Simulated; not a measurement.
`[F][GaH][SeH]` + `C[SeH]` → `C[Se][GaH][F]` + H₂Se at 600 K and 1 bar (ligand exchange at a Ga–Se bond).

Program: an electronic-structure code. Geometries: PBE0-D4/def2-TZVP. ΔE: electronic, gas phase. CCSD(T)/CBS adds triple-zeta CCSD(T) − MP2 to the extrapolated MP2 energy (def2 sets, frozen cores). For Ga, Se outer-core shells are correlated without core-valence functions, which leaves a few kJ/mol of doubt a bond. Scalar relativity is left out up to krypton. Each species was taken in one conformer, which may not be the lowest.

| species | CCSD(T)/CBS energy (Eh) | H − E (kJ/mol) | S (J/(mol·K)) |
| --- | --- | --- | --- |
| `[F][GaH][SeH]` | -4425.71391 | 85.6 | 373.7 |
| `C[SeH]` | -2441.15625 | 149.5 | 312.9 |
| `C[Se][GaH][F]` | -4464.97288 | 178.5 | 436.3 |
| H₂Se | -2401.89790 | 57.0 | 244.8 |

H − E and S are ideal-gas, rigid-rotor, harmonic terms from PBE0-D4/def2-TZVP, for one conformer and one mirror image of each species. 1 Eh = 2625.50 kJ/mol, R = 8.31446 J/(mol·K).

By hand: ΔE, ΔH, ΔS and ΔG.

ΔE = (-4464.97288) + (-2401.89790) − (-4425.71391) − (-2441.15625) = -0.00062 Eh = -1.6 kJ/mol. Δ(H − E) = 178.5 + 57.0 − 85.6 − 149.5 = 0.4, so ΔH = -1.2 kJ/mol. ΔS = 436.3 + 244.8 − 373.7 − 312.9 = -5.5 J/(mol·K). ΔG = -1.2 − 600 × (-5.5)/1000 = 2.1 kJ/mol.

By hand: the equilibrium constant, and the temperature at which ΔG would vanish if ΔH and ΔS stayed fixed.

log₁₀ K = −ΔG/(RT ln 10) = -0.2. ΔG = 0 at ΔH/ΔS = 218 K, though so small a ΔH makes that figure unsure.

TΔS isn't small against ΔH here. The sign of ΔG lies within the doubt. A doubt of 5 kJ/mol in ΔE shifts log₁₀ K by 0.4 here. Other conformers and mirror images would add mixing entropy, several J/(mol·K) or more a flexible species. These are equilibria of isolated gas molecules and say nothing of rates. Largest T1 diagnostic: 0.012 (customary marks: 0.02 for closed shells, 0.045 for open ones).

Wall times of runs on species here (3 to 8 atoms): PBE0-D4/def2-TZVP relaxation (4 runs), 3.7 s to 2 min each; PBE0-D4/def2-TZVP vibrational analysis (4 runs), 4.5 s to 2.2 min each. They ran on 2 to 4 threads of AMD EPYC 7R13 (where recorded). Some hosts were shared, so the times are rough. The program was a development build.
